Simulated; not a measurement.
A set of 12 reactions (atomization), with CCSD(T)/CBS values in kJ/mol:

| reaction | ΔE |
| --- | --- |
| `CO[C]1=N[CH2][AlH]1` → Al• + 3 C• + 6 H• + N• + O• | 4560.6 |
| `CN1BC1` → B• + 2 C• + 6 H• + N• | 3817.8 |
| `N[SiH]1CS1` → C• + 5 H• + N• + S• + Si• | 3163.1 |
| `CC1(Cl)C=C1` → 4 C• + Cl• + 5 H• | 4021.6 |
| `BSC(F)[SiH3]` → B• + C• + F• + 6 H• + S• + Si• | 3679.2 |
| `CO[SiH](F)S` → C• + F• + 5 H• + O• + S• + Si• | 3742.3 |
| `C[Si](C)(C)CBCl` → B• + 4 C• + Cl• + 12 H• + Si• | 7257.0 |
| `F[Si](F)(Cl)S[SiH2]Cl` → 2 Cl• + 2 F• + 2 H• + S• + 2 Si• | 3301.5 |
| `OC1CBS1` → B• + 2 C• + 5 H• + O• + S• | 3895.0 |
| `[SiH3]O[Si]O[SiH3]` → 6 H• + 2 O• + 3 Si• | 3899.7 |
| `[OH][Ga]([Br])[O][SiH3]` → Br• + Ga• + 4 H• + 2 O• + Si• | 2995.6 |
| `C=C[Si](N)(N)Cl` → 2 C• + Cl• + 7 H• + 2 N• + Si• | 4983.6 |

Computed with an electronic-structure code on PBE0-D4/def2-TZVP structures; ΔE is electronic, products minus reactants. CBS: MP2 limit from def2 TZ/QZ plus the TZ coupled-cluster correction, frozen cores. This one scheme is used for every species, atoms too. Functionals use def2-TZVPP. B3LYP here is the variant with VWN-RPA as its local correlation; programs differ in this. Open shells (•) are unrestricted, without spin–orbit coupling. Spin–orbit coupling would lower the free atoms: a little for Al, B, C, Cl, F, O, S, Si; clearly for Br, Ga. Bonds to Br, Ga are less sure, by a few kJ/mol each and by 10 to 20 or more in all where they break to atoms, as the def2 sets lack core-valence functions. Scalar relativity is left out up to krypton. One conformer a species, not always the lowest. Close contacts that the SMILES don't draw, and that count in the energies: Al···N 2.39 Å in `CO[C]1=N[CH2][AlH]1`.

Task: Give the mean, mean absolute and largest difference (level minus CCSD(T)/CBS, kJ/mol) for: r2SCAN-D4, PBE0-D4, ωB97X-V, ωB97M-V, B2PLYP, PBE0, B3LYP, SCS-MP2/def2-TZVPP, CCSD/def2-TZVPP, CCSD(T)/def2-TZVPP, HF/def2-QZVPP, SCS-MP2/def2-QZVPP, MP2/CBS(def2), CCSD/CBS(def2). (Best estimate.)

Result: The calculation gave: 
| level | mean | mean absolute | largest |
| --- | --- | --- | --- |
| r2SCAN-D4 | 13.3 | 24.8 | 47.8 |
| PBE0-D4 | 2.3 | 46.3 | -101.1 |
| ωB97X-V | 16.1 | 19.0 | 32.6 |
| ωB97M-V | 17.1 | 24.5 | -43.4 |
| B2PLYP | -50.6 | 50.6 | -87.7 |
| PBE0 | -20.2 | 47.3 | -123.1 |
| B3LYP | -52.6 | 55.7 | -130.2 |
| SCS-MP2/def2-TZVPP | -59.4 | 59.4 | -105.0 |
| CCSD/def2-TZVPP | -179.3 | 179.3 | -236.0 |
| CCSD(T)/def2-TZVPP | -114.6 | 114.6 | -156.1 |
| HF/def2-QZVPP | -1110.6 | 1110.6 | -1656.2 |
| SCS-MP2/def2-QZVPP | 16.6 | 17.4 | 30.7 |
| MP2/CBS(def2) | 80.6 | 80.6 | 132.3 |
| CCSD/CBS(def2) | -64.7 | 64.7 | -92.4 |

The largest T1 diagnostic in the set is 0.018, for Al• (customary mark 0.045).

CCSD(T)/CBS is a level of theory with its own doubt, and the functionals carry their triple-zeta basis error, so these figures describe this set and don't rank the functionals.

Wall-clock times of runs on species here (9 to 19 atoms): PBE0-D4/def2-TZVPP single point (12 runs), 2.2 to 8.5 s each on 2 to 4 threads, plus one NVIDIA H100 GPU for 3 of the runs; wB97X-V/def2-TZVPP single point (12 runs), 4.8 to 27 s each on 2 to 4 threads, plus one NVIDIA H100 GPU for 3 of the runs; MP2/def2-QZVPP single point (12 runs), 3.9 to 28 s each on 2 to 4 threads, plus one NVIDIA H100 GPU for 4 of the runs; PBE0-D4/def2-TZVP vibrational analysis (7 runs), 56 s to 2.7 min each on 2 to 4 threads, plus one NVIDIA H100 GPU for one of the runs. They ran on various AMD EPYC, Arm Neoverse and Intel Xeon processors (where recorded). Some hosts and some GPUs were shared, so the times are rough. The program was a development build.
